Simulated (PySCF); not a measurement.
W(CO)6, `[O+]#[C-]->[W](<-[C-]#[O+])(<-[C-]#[O+])(<-[C-]#[O+])(<-[C-]#[O+])<-[C-]#[O+]` (singlet state). The calculation used PySCF 2.14.0, PBE0-D3(BJ)/def2-SVP geometry optimisation, gas phase, def2 core potentials past Kr.

```
atom  x, y, z in Å
W1     0.0029   -0.0042    0.0018
C2    -0.0161   -0.0150    2.0741
O3    -0.0304   -0.0209    3.2159
C4     0.0196    0.0075   -2.0703
O5     0.0295    0.0152   -3.2121
C6     2.0754    0.0020    0.0203
O7     3.2172    0.0053    0.0312
C8    -2.0692   -0.0097   -0.0178
O9    -3.2110   -0.0139   -0.0311
C10    0.0024    2.0678    0.0120
O11   -0.0001    3.2096    0.0177
C12    0.0043   -2.0770   -0.0077
O13    0.0061   -3.2187   -0.0118
```

(1) What is the repulsion energy of the bare nuclei, Σ ZA·ZB/RAB?

(2) Work out the bond lengths W1–C2, W1–C4, W1–C12, C4–O5, C6–O7, C8–O9, C12–O13 in Å.

(3) How far apart are these pairs, which share no bond: W1···O5, C2···C8, C2···O9, C2···C12, O9···O11?

(4) What are the angles C2–W1–C12, C4–W1–C12, C4–W1–C8, C2–W1–C8, C2–W1–C4, C8–W1–C10, W1–C6–O7, W1–C12–O13?

(5) Where is the centre of mass (commonest isotopes), and what is the radius of gyration?

Answers

(1) 1783.74 Eh over 78 pairs, with full nuclear charges and distances in bohr; the largest single term is 113.39 Eh (W1 with C10, or a pair equal to it).

(2) For W1–C2 the difference vector is (-0.0190, -0.0108, 2.0723) Å, of length 2.0724 Å. W1–C2 2.072; W1–C4 2.072; W1–C12 2.073; C4–O5 1.142; C6–O7 1.142; C8–O9 1.142; C12–O13 1.142 Å.

(3) W1···O5 3.214 Å (2 bonds apart); C2···C8 2.931 Å (2 bonds apart); C2···O9 3.826 Å (3 bonds apart); C2···C12 2.930 Å (2 bonds apart); O9···O11 4.550 Å (4 bonds apart).

(4) From the scalar product of the two bond vectors; for C2–W1–C12 it is 0.0027 Å² over 2.0724 × 2.0728 Å², cos θ = 0.0006. C2–W1–C12 90.0°; C4–W1–C12 90.1°; C4–W1–C8 89.9°; C2–W1–C8 90.0°; C2–W1–C4 179.9°; C8–W1–C10 90.1°; W1–C6–O7 180.0°; W1–C12–O13 179.9°.

(5) Mass 351.920 u; centre at (0.003, -0.004, 0.002) Å; Rg = √(Σ m r²/M) = 1.922 Å. As Ia + Ib + Ic = 2 Σ m r², the three principal moments sum to 2601.4 u·Å².

The point group is Oh within 0.08 Å; differences among equivalent distances and angles are scatter left by the optimiser. Stationary, but not proved a minimum.

Time and hardware: the PBE0-D3(BJ)/def2-SVP geometry optimisation behind this (13 atoms in its input) needed 87 s of wall time on 2 threads of Intel Xeon 6975P-C, with a peak memory of 1.1 GiB. The host was shared with other jobs.
